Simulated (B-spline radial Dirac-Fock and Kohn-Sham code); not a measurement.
## Scattering functions of Np⁸¹⁺

System: the Np⁸¹⁺ ion in the configuration [Ne] 3s2.

Model: configuration-average Dirac-Fock orbitals. Program: an atomic code on a B-spline grid. f₀ is the Fourier transform of the spherical electron density, S the Waller-Hartree incoherent function, and s = sin θ/λ. The electron scattering factor follows from the Mott-Bethe formula f_e = 0.023934 Å⁻¹·(Z − f₀)/s².

| s (Å⁻¹) | f₀ | S | f_e (Å) |
| --- | --- | --- | --- |
| 0 | 12.000 | 0.000 | – |
| 0.06 | 11.998 | 0.003 | 538.527 |
| 0.07 | 11.998 | 0.004 | 395.656 |
| 0.09 | 11.996 | 0.007 | 239.352 |
| 0.11 | 11.994 | 0.010 | 160.231 |
| 0.13 | 11.991 | 0.014 | 114.725 |
| 0.15 | 11.989 | 0.019 | 86.174 |
| 0.19 | 11.982 | 0.030 | 53.714 |
| 0.22 | 11.976 | 0.040 | 40.067 |
| 0.27 | 11.963 | 0.060 | 26.605 |
| 0.32 | 11.948 | 0.084 | 18.944 |
| 0.39 | 11.924 | 0.124 | 12.758 |
| 0.47 | 11.889 | 0.179 | 8.788 |
| 0.56 | 11.844 | 0.252 | 6.194 |
| 0.68 | 11.771 | 0.365 | 4.204 |
| 0.81 | 11.678 | 0.508 | 2.967 |
| 0.98 | 11.535 | 0.720 | 2.030 |
| 1.18 | 11.339 | 1.000 | 1.404 |
| 1.42 | 11.069 | 1.362 | 0.972 |
| 1.7 | 10.715 | 1.801 | 0.681 |
| 2.05 | 10.231 | 2.343 | 0.471 |
| 2.46 | 9.633 | 2.935 | 0.330 |
| 2.96 | 8.898 | 3.580 | 0.230 |

f₀ starts at the number of electrons, 12. The sum of ⟨r²⟩ over the electrons is 0.06863 bohr². For an ion f_e diverges as s goes to zero, because of the net charge.

Values without a named source are computed, but for edge energies of neutral atoms, which are taken from tables.
